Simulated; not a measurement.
Reactions of AlH$_{5}$O$_{2}$SSi (`[OH][Al]([SH])[O][SiH3]`).

Computed with an electronic-structure code on PBE0-D4/def2-TZVP structures; ΔE is electronic, products minus reactants. CCSD(T)/CBS adds triple-zeta CCSD(T) − MP2 to the extrapolated MP2 energy (def2 sets, frozen cores). This one scheme is used for every species. Functionals use def2-TZVPP. For Ge outer-core shells are correlated without core-valence functions, which leaves a few kJ/mol of doubt a bond. Scalar relativity is left out up to krypton. Each species was taken in one conformer, which may not be the lowest.

```json
{"reaction": "`[OH][Al]([SH])[O][SiH3]` + `CB(O[SiH3])O[SiH3]` → `[OH][Al]([O][SiH3])[O][SiH3]` + `CB(S)O[SiH3]`", "ωB97X-V (kJ/mol)": "16", "B2PLYP (kJ/mol)": "10", "CCSD(T)/CBS(def2) (kJ/mol)": "13"}
{"reaction": "`[OH][Al]([SH])[O][SiH3]` + `C[O][GeH]([CH3])[SiH3]` → `C[O][Al]([OH])[O][SiH3]` + `[CH3][GeH]([SiH3])[SH]`", "ωB97X-V (kJ/mol)": "-39", "B2PLYP (kJ/mol)": "-44", "CCSD(T)/CBS(def2) (kJ/mol)": "-41"}
{"reaction": "`[OH][Al]([SH])[O][SiH3]` + `BOCO` → `BOCO[SiH3]` + `[OH][Al]([OH])[SH]`", "ωB97X-V (kJ/mol)": "28", "B2PLYP (kJ/mol)": "30", "CCSD(T)/CBS(def2) (kJ/mol)": "28"}
{"reaction": "`[OH][Al]([SH])[O][SiH3]` + `[F][AlH][GeH3]` → `[OH][Al]([SH])[AlH][F]` + `[SiH3][O][GeH3]`", "ωB97X-V (kJ/mol)": "133", "B2PLYP (kJ/mol)": "140", "CCSD(T)/CBS(def2) (kJ/mol)": "139"}
{"reaction": "`[OH][Al]([SH])[O][SiH3]` + `N[SiH2][SiH](O)F` → `[OH][Al]([F])[O][SiH3]` + `N[SiH2][SiH](O)S`", "ωB97X-V (kJ/mol)": "12", "B2PLYP (kJ/mol)": "11", "CCSD(T)/CBS(def2) (kJ/mol)": "9"}
{"reaction": "`[OH][Al]([SH])[O][SiH3]` + NH₃ → `[NH2][Al]([OH])[SH]` + `O[SiH3]`", "ωB97X-V (kJ/mol)": "72", "B2PLYP (kJ/mol)": "74", "CCSD(T)/CBS(def2) (kJ/mol)": "73"}
{"reaction": "`[OH][Al]([SH])[O][SiH3]` + CH₃NH₂ → `C[NH][Al]([OH])[SH]` + `O[SiH3]`", "ωB97X-V (kJ/mol)": "73", "B2PLYP (kJ/mol)": "76", "CCSD(T)/CBS(def2) (kJ/mol)": "73"}
{"reaction": "`[OH][Al]([SH])[O][SiH3]` + `[CH3][Al]([OH])[OH]` → `[CH3][Al]([OH])[O][SiH3]` + `[OH][Al]([OH])[SH]`", "ωB97X-V (kJ/mol)": "-1", "B2PLYP (kJ/mol)": "0", "CCSD(T)/CBS(def2) (kJ/mol)": "0"}
{"reaction": "`[OH][Al]([SH])[O][SiH3]` + `[F][Al]([SH])[SH]` → `[SiH3][O][Al]([SH])[SH]` + `[OH][Al]([F])[SH]`", "ωB97X-V (kJ/mol)": "1", "B2PLYP (kJ/mol)": "1", "CCSD(T)/CBS(def2) (kJ/mol)": "0"}
{"reaction": "`[OH][Al]([SH])[O][SiH3]` + `OBOCF` → `FCOBO[SiH3]` + `[OH][Al]([OH])[SH]`", "ωB97X-V (kJ/mol)": "25", "B2PLYP (kJ/mol)": "27", "CCSD(T)/CBS(def2) (kJ/mol)": "24"}
```

Largest T1 diagnostic: 0.013, for `BOCO[SiH3]`.

Wall-clock times of runs on species here (4 to 15 atoms): PBE0-D4/def2-TZVPP single point (28 runs), 0.46 to 13 s each on 2 to 8 threads, plus one NVIDIA H100 GPU for 2 of the runs; wB97X-V/def2-TZVPP single point (28 runs), 1.9 to 27 s each on 2 to 8 threads, plus one NVIDIA H100 GPU for 2 of the runs; CCSD(T)/def2-TZVPP single point (28 runs), 1.6 s to 5.8 min each on 2 to 8 threads, plus one NVIDIA H100 GPU for 5 of the runs; PBE0-D4/def2-TZVP vibrational analysis (23 runs), 7.5 s to 10 min each on 2 to 8 threads, plus one NVIDIA H100 GPU for 2 of the runs. They ran on various AMD EPYC, Arm Neoverse and Intel Xeon processors (where recorded). Some hosts and some GPUs were shared, so the times are rough. The program was a development build.
